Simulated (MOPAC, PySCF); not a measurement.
[Hf(CH3)3(H)], neutral singlet in the gas phase. 

Cartesian coordinates (Å):
```xyz
14

Hf     0.0513     0.0580     0.0867
C      0.2361     2.0752     0.9520
H      1.1847     2.2483     1.4938
H     -0.5914     2.3450     1.6346
H      0.2078     2.7930     0.1054
C     -1.7120    -0.9623     0.9244
H     -2.4028    -1.1587     0.0776
H     -2.2699    -0.3612     1.6665
H     -1.4834    -1.9389     1.3907
C      1.8699    -1.1117     0.5068
H      2.2950    -1.4106    -0.4745
H      1.6861    -2.0407     1.0782
H      2.6535    -0.5419     1.0404
H     -0.1589     0.2094    -1.7688
```
Charge 0, spin multiplicity 1.

All levels are single points at this geometry (r2SCAN-D4/def2-SVP); Pople sets use spherical d functions. Orbital energies aren't observables, and empty levels follow the basis.

TPSSh-D3(BJ)/def2-TZVP in PySCF gives dipole (D) = 0.95.

Question: Estimate the dipole (D) from each of these levels: B3LYP-D3(BJ)/def2-TZVP in PySCF; PBE-D3(BJ)/def2-TZVP in PySCF; B3LYP/6-311+G** (LANL2DZ on Hf) in PySCF; B3LYP/LANL2DZ in PySCF; M06-2X/6-31G* (LANL2DZ on Hf) in PySCF; HF/6-31G* (LANL2DZ on Hf) in PySCF; PM6 in MOPAC; PM7 in MOPAC.

Answer: 
| level | dipole (D) |
|---|---|
| B3LYP-D3(BJ)/def2-TZVP in PySCF | 0.93 |
| PBE-D3(BJ)/def2-TZVP in PySCF | 0.99 |
| B3LYP/6-311+G** (LANL2DZ on Hf) in PySCF | 0.96 |
| B3LYP/LANL2DZ in PySCF | 1.10 |
| M06-2X/6-31G* (LANL2DZ on Hf) in PySCF | 1.14 |
| HF/6-31G* (LANL2DZ on Hf) in PySCF | 1.04 |
| PM6 in MOPAC | 2.68 |
| PM7 in MOPAC | 0.22 |
